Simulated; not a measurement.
Correlation energies from several functionals, in hartree. Species: Be [He] 2s2; Ge2+ [Ar] 3d10 4s2; S+ [Ne] 3s2 3p3; As [Ar] 3d10 4s2 4p3; Mc [Rn] 5f14 6d10 7s2 7p3. Method: non-relativistic Kohn-Sham, r2SCAN, spin-polarised, spherical densities, point nucleus; meta-GGA in the generalised Kohn-Sham scheme; computed with a radial shooting solver on a logarithmic mesh with Libxc functionals. Every spin shell is full or empty, so the densities are truly spherical. Functionals are evaluated on that one density, not self-consistently.

[
 {"functional": "PW92", "Be": "-0.22430", "Ge2+": "-2.7684", "S+": "-1.1570", "As": "-2.9280", "Mc": "-12.517"},
 {"functional": "PZ", "Be": "-0.22402", "Ge2+": "-2.7649", "S+": "-1.1515", "As": "-2.9223", "Mc": "-12.534"},
 {"functional": "Wigner", "Be": "-0.18361", "Ge2+": "-1.6038", "S+": "-0.69827", "As": "-1.6711", "Mc": "-6.1781"},
 {"functional": "Chachiyo", "Be": "-0.21911", "Ge2+": "-2.7280", "S+": "-1.1336", "As": "-2.8829", "Mc": "-12.395"},
 {"functional": "PBE", "Be": "-0.085823", "Ge2+": "-1.4572", "S+": "-0.54225", "As": "-1.5601", "Mc": "-7.6202"},
 {"functional": "PBEsol", "Be": "-0.10472", "Ge2+": "-1.6696", "S+": "-0.63620", "As": "-1.7862", "Mc": "-8.4614"},
 {"functional": "LYP", "Be": "-0.094765", "Ge2+": "-1.4786", "S+": "-0.58827", "As": "-1.5569", "Mc": "-6.3898"},
 {"functional": "P86", "Be": "-0.093620", "Ge2+": "-1.6577", "S+": "-0.61574", "As": "-1.7743", "Mc": "-8.5179"},
 {"functional": "PW91", "Be": "-0.094536", "Ge2+": "-1.5852", "S+": "-0.59710", "As": "-1.6936", "Mc": "-8.1384"},
 {"functional": "AM05", "Be": "-0.19653", "Ge2+": "-2.5529", "S+": "-1.0484", "As": "-2.7032", "Mc": "-11.885"},
 {"functional": "TPSS", "Be": "-0.087199", "Ge2+": "-1.4614", "S+": "-0.54813", "As": "-1.5628", "Mc": "-7.6123"},
 {"functional": "revTPSS", "Be": "-0.092748", "Ge2+": "-1.4835", "S+": "-0.56244", "As": "-1.5879", "Mc": "-7.6651"},
 {"functional": "SCAN", "Be": "-0.083018", "Ge2+": "-1.4706", "S+": "-0.53891", "As": "-1.5687", "Mc": "-7.6641"},
 {"functional": "Tao-Mo", "Be": "-0.064501", "Ge2+": "-1.3926", "S+": "-0.49595", "As": "-1.4880", "Mc": "-7.4865"}
]

Run times: 5 timed runs behind this took 0.09 to 0.31 s of wall time each (median 0.16 s), on one thread (processor not recorded).
